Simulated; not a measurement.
The nuclear charge of neutral californium is varied continuously with 98 electrons held in [Rn] 5f10 7s2. All-electron calculation, scalar-relativistic Kohn-Sham, r2SCAN, spin-unpolarised, spherical densities, finite nucleus; meta-GGA in the generalised Kohn-Sham scheme; Fermi nuclear charge, rms radius 5.84 fm (estimated from 0.836 A^(1/3) + 0.57 fm). Program: a radial shooting solver on a logarithmic mesh with Libxc functionals. By the Hellmann-Feynman theorem dE/dZ = E(electron-nucleus)/Z, the electronic potential at the nucleus (averaged over a nucleus of fixed radius). The scalar-relativistic energy here is not variational (the density holds large components alone), so the two differ by a part that grows with Z.

Z,E (hartree),E(electron-nucleus)/Z (hartree),HOMO,e(HOMO) (eV),<r> HOMO (bohr)
97.8,-32742.5137,-857.332,5f,-1.934,1.224
97.9,-32829.5961,-858.892,5f,-3.005,1.211
98,-32916.8400,-860.453,7s,-4.053,3.999
98.1,-33004.2456,-862.015,7s,-4.665,3.917
98.2,-33091.8130,-863.578,7s,-5.297,3.840
98.3,-33179.5424,-865.143,7s,-5.948,3.769
98.4,-33267.4340,-866.710,7s,-6.617,3.702
98.5,-33355.4879,-868.278,7s,-7.304,3.640
98.6,-33443.7044,-869.848,7s,-8.007,3.581
98.7,-33532.0836,-871.420,7s,-8.726,3.525
98.8,-33620.6258,-872.993,7s,-9.460,3.472
98.9,-33709.3311,-874.569,7s,-10.210,3.422
99,-33798.1997,-876.146,7s,-10.974,3.375

The central difference of E at Z = 98 is -873.248 hartree, to compare with the third column; the second derivative is -16.2 hartree.

Run times: 13 timed runs behind this needed 0.15 to 0.17 s of wall time each (median 0.16 s), on one thread (processor not recorded).
